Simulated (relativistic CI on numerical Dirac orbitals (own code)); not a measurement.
## Line list: Electric-dipole lines, Bh93+

Calculated at this level of theory: Dirac-Coulomb-Breit CI, KLI orbitals optimised for each configuration, model QED, unscaled Slater integrals (own radial code, finite nucleus).

CI space (outside the closed core [Ne]): 3s2 3p2, 3s2 3p 3d, 3s 3p3, 3s2 3d2, 3p4, 3s 3p2 3d, 3p2 3d2, 3s 3p 3d2, 3p3 3d, 3s2 3d 4s, 3s2 3p 4s, 3s2 3d 4p, 3s2 3p 4p, 3s 3p 3d 4s, 3p3 4s, 3s2 3p 4d, 3s 3p 3d 4p, 3s2 3p 4f, 3p3 4p, 3s 3p2 4s, 3p2 3d 4s, 3s 3p2 4p, 3p2 3d 4p, 3s2 4s2, 3s 3p2 4d, 3s 3p2 4f, 3s2 3p 5s, 3s2 4s 4p, 3s2 3p 5p, 3s2 3p 5d, 3s2 4p2, 3s2 3p 5f, 3s2 3p 5g, 3s 3p 4s2, 3s 3p 4s 4p, 3s2 3p 6s. Levels of other configurations are missing.

| λ vac (nm) | Lower | Upper | A (s⁻¹) | gf | Branching (%) |
| --- | --- | --- | --- | --- | --- |
| 0.17868 | 3s 3p3 3P°_2 [4] | 3s 3p2 4d 3D_3 [306] | 5.32e+14 | 1.78e+00 | 92.4 |
| 0.17899 | 3s2 3p2 1D_2 [3] | 3s2 3p 4d 3F°_3 [289] | 5.62e+14 | 1.89e+00 | 99.6 |
| 0.18567 | 3s2 3p 3d 3F°_2 [6] | 3s2 3p 4f 3G_3 [300] | 1.13e+15 | 4.08e+00 | 90.1 |
| 0.18593 | 3s 3p2 3d 3D_1 [8] | 3s 3p2 4f 3F°_2 [308] | 1.06e+15 | 2.76e+00 | 84.3 |
| 0.18619 | 3s 3p2 3d 3D_2 [9] | 3s 3p2 4f 3F°_3 [309] | 1.17e+15 | 4.26e+00 | 93.0 |
| 0.19718 | 3s2 3p 3d 3P°_2 [10] | 3s2 3p 4f 3D_3 [304] | 1.10e+15 | 4.47e+00 | 93.0 |
| 0.19721 | 3s2 3p 3d 3F°_3 [11] | 3s2 3p 4f 3G_4 [305] | 1.17e+15 | 6.13e+00 | 99.4 |
| 0.19730 | 3s 3p2 3d 3D_3 [12] | 3s 3p2 4f 3F°_4 [310] | 1.18e+15 | 6.20e+00 | 99.4 |
| 0.19779 | 3s 3p2 3d 3D_2 [13] | 3s 3p2 4f 3F°_3 [311] | 1.13e+15 | 4.65e+00 | 95.3 |
| 0.45186 | 3s2 3p2 3P_0 [1] | 3s2 3p 3d 3D°_1 [7] | 1.96e+14 | 1.80e+00 | 100.0 |
| 0.45246 | 3s2 3p2 3P_1 [2] | 3s2 3p 3d 3P°_1 [24] | 1.72e+14 | 1.59e+00 | 94.4 |
| 0.45278 | 3s 3p2 3d 3D_2 [9] | 3s 3p 3d2 3D°_2 [60] | 1.66e+14 | 2.55e+00 | 81.8 |
| 0.45358 | 3s 3p3 1P°_1 [5] | 3s 3p2 3d 3D_1 [40] | 1.89e+14 | 1.75e+00 | 93.3 |
| 0.45392 | 3s2 3p2 1D_2 [3] | 3s 3p3 1D°_2 [25] | 1.65e+14 | 2.56e+00 | 76.0 |
| 0.45412 | 3s2 3p 3d 3F°_3 [11] | 3s2 3d2 1G_4 [75] | 1.42e+14 | 3.94e+00 | 98.4 |
| 0.45471 | 3s 3p2 3d 3D_3 [12] | 3s 3p 3d2 3F°_4 [96] | 1.47e+14 | 4.09e+00 | 98.4 |
| 0.45491 | 3s 3p3 3P°_2 [4] | 3s 3p2 3d 3D_2 [38] | 9.95e+13 | 1.54e+00 | 67.7 |
| 0.45839 | 3s2 3p2 1D_2 [3] | 3s2 3p 3d 3F°_3 [22] | 8.29e+13 | 1.83e+00 | 99.9 |
| 0.46015 | 3s2 3p 3d 3D°_1 [7] | 3s2 3d2 3F_2 [43] | 2.22e+14 | 3.53e+00 | 75.1 |
| 0.46307 | 3s 3p2 3d 3D_2 [9] | 3p3 3d 3F°_3 [53] | 1.01e+14 | 2.26e+00 | 99.5 |

Terms are leading LS components. Brackets give the number of a level in order of energy, since labels repeat. The list gives strong lines, with weight on those to low levels, without lines whose two gauges differ by over a factor of 2.5, among the lowest 400 of 1096 levels, so that lines to higher ones, which can be the strongest, are missing. Levels whose partners in the same complex of configurations lie outside the list can be far off, and so can their lines. Rates are taken at the computed energies, electric ones in the length gauge.

At this charge energies of transitions that change n are usually good to better than 1 %, and those within a shell (Δn = 0) to a few per cent.

LS names give the leading component of a level, which can be under half, so a name can repeat, a term be missing and a line seem to break the LS rules.

The run behind this took 2.4 s of wall time on one thread (processor not recorded).
